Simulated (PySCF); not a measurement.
Input for PySCF:
```python
from pyscf import gto, scf, dft

mol = gto.M(
    atom='''
Se   -0.024104   -0.299098    0.556489
Cl    0.357616    1.423452   -0.717682
N    -0.565512   -1.548970   -0.620872
H     0.140614   -1.842268   -1.286514
H    -1.441960   -1.344292   -1.087414
''',
    basis='def2-svpd',
    charge=0,
    spin=0,
    verbose=4,
    max_memory=1800,
)

mf = dft.RKS(mol)
mf.xc = 'r2scan'
mf = mf.density_fit(auxbasis='def2-universal-jkfit')
mf.kernel()
```

Question: What is the computed total energy (DF-R2SCAN/def2-SVPD run with PySCF)?

Answer: -2917.1728 Eh

Question: Predict the HOMO-LUMO gap from DF-R2SCAN/def2-SVPD.

Answer: 3.24 eV

Question: Predict the dipole moment from DF-R2SCAN/def2-SVPD.

Answer: 2.03 D

Question: Estimate the number of basis functions that DF-R2SCAN/def2-SVPD returns for this input.

Answer: 104

Question: Predict the nuclear repulsion energy from DF-R2SCAN/def2-SVPD.

Answer: 258.6925 Eh
